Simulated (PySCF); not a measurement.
Isomers of C2H5BrOSi, mass 151.929 u with the commonest isotopes. Computed with PBE0-D3(BJ)/def2-SVP geometry optimisation, gas phase in PySCF. One conformer each, none proved a minimum here; rigid rotors.

Question: Order these by dipole moment, smallest first.
A. `[SiH3:1][O:2]/[CH:3]=[CH:4]\[Br:5]` with Si1–O2–C3–C4 16°
B. `[CH2:1]=[CH:2][O:3][SiH2:4][Br:5]` with C1–C2–O3–Si4 13°, C2–O3–Si4–Br5 -71°
C. `[O:1]=[CH:2][SiH2:3][CH2:4][Br:5]` with O1–C2–Si3–C4 -1°, C2–Si3–C4–Br5 180°
D. `[O:1]=[CH:2][CH2:3][SiH2:4][Br:5]` with O1–C2–C3–Si4 -1°, C2–C3–Si4–Br5 179°

Answer: A (0.65 D), B (1.19 D), C (1.47 D), D (2.31 D).

Question: Order these by rotational constant A, smallest first.
A. `[O:1]=[CH:2][SiH2:3][CH2:4][Br:5]` with O1–C2–Si3–C4 -1°, C2–Si3–C4–Br5 180°
B. `[SiH3:1][O:2]/[CH:3]=[CH:4]\[Br:5]` with Si1–O2–C3–C4 16°
C. `[O:1]=[CH:2][CH2:3][SiH2:4][Br:5]` with O1–C2–C3–Si4 -1°, C2–C3–Si4–Br5 179°
D. `[CH2:1]=[CH:2][O:3][SiH2:4][Br:5]` with C1–C2–O3–Si4 13°, C2–O3–Si4–Br5 -71°

Answer: B (4373 MHz), D (4763 MHz), A (8689 MHz), C (10843 MHz).

Question: Order these by rotational constant C, smallest first.
A. `[O:1]=[CH:2][SiH2:3][CH2:4][Br:5]` with O1–C2–Si3–C4 -1°, C2–Si3–C4–Br5 180°
B. `[O:1]=[CH:2][CH2:3][SiH2:4][Br:5]` with O1–C2–C3–Si4 -1°, C2–C3–Si4–Br5 179°
C. `[SiH3:1][O:2]/[CH:3]=[CH:4]\[Br:5]` with Si1–O2–C3–C4 16°

Answer: A (798.1 MHz), B (839.5 MHz), C (1130 MHz).

| SMILES | point group | Ia (u·Å²) | Ib (u·Å²) | Ic (u·Å²) | κ | μa (D) | μb (D) | μc (D) |
| --- | --- | --- | --- | --- | --- | --- | --- | --- |
| [SiH3]O/C=C\Br | – | 115.56 | 338.45 | 447.08 | -0.78 | 0.30 | 0.53 | 0.23 |
| C=CO[SiH2]Br | C1 | 106.11 | 373.34 | 446.15 | -0.88 | 0.88 | 0.46 | 0.66 |
| O=CC[SiH2]Br | – | 46.61 | 564.62 | 602.01 | -0.99 | 0.82 | 2.17 | 0.04 |
| O=C[SiH2]CBr | Cs | 58.17 | 584.28 | 633.27 | -0.98 | 0.82 | 1.22 | 0.01 |

Cost: 4 timed runs behind this (PBE0-D3(BJ)/def2-SVP geometry optimisation; inputs of 10 atoms) took 37 s to 1.9 min of wall time each, on one thread of various Arm Neoverse processors (where recorded). Some hosts were shared with other jobs.
